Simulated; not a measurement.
The numbers below are computed, except where a source is named.
All-electron atom: Rn in [Rn]. Code: a radial shooting solver on a logarithmic mesh with Libxc functionals. Model: Dirac Kohn-Sham, PBE, spin-unpolarised, spherical densities, finite nucleus; Fermi nuclear charge, rms radius 5.6915 fm.

Normalised radial functions P(r) = r R(r) (large component), r in bohr:

r	5p1/2	5d5/2	6p3/2
0.0007894	0.0131	0.0000	0.0004
0.00107	0.0175	0.0000	0.0008
0.00145	0.0237	0.0000	0.0014
0.001965	0.0324	0.0001	0.0024
0.002663	0.0447	0.0002	0.0041
0.003638	0.0630	0.0004	0.0071
0.004931	0.0885	0.0009	0.0120
0.006683	0.1243	0.0021	0.0198
0.009057	0.1726	0.0047	0.0316
0.01227	0.2335	0.0104	0.0486
0.01664	0.3009	0.0226	0.0705
0.02255	0.3564	0.0467	0.0940
0.03056	0.3638	0.0913	0.1101
0.04141	0.2720	0.1650	0.1026
0.05612	0.0437	0.2670	0.0534
0.07667	-0.2867	0.3705	-0.0419
0.1039	-0.5098	0.3925	-0.1349
0.1408	-0.3643	0.2339	-0.1399
0.1909	0.1981	-0.1278	-0.0019
0.2587	0.7135	-0.5013	0.1823
0.3506	0.5141	-0.5324	0.1896
0.4751	-0.4085	-0.0500	-0.0603
0.6439	-1.2166	0.6595	-0.3179
0.8727	-1.2287	1.0783	-0.2504
1.183	-0.6871	0.9731	0.1503
1.603	-0.2216	0.5784	0.5610
2.19	-0.0369	0.2257	0.7066
2.968	-0.0030	0.0579	0.5689
4.022	-0.0001	0.0087	0.3254
5.451	0.0000	0.0007	0.1332
7.387	0.0000	0.0000	0.0361

5p1/2: eigenvalue -151.54 eV, 3 radial nodes at r = 0.0587, 0.174, 0.421 bohr, <r> = 0.812 bohr, 90 % of the charge inside 1.16 bohr. 5d5/2: eigenvalue -44.167 eV, 2 radial nodes at r = 0.174, 0.486 bohr, <r> = 1.09 bohr, 90 % of the charge inside 1.62 bohr. 6p3/2: eigenvalue -6.791 eV, 4 radial nodes at r = 0.0677, 0.191, 0.448, 1.07 bohr, <r> = 2.60 bohr, 90 % of the charge inside 3.89 bohr.

Timing: the calculation behind this took 3.1 s of wall time on one thread (processor not recorded).
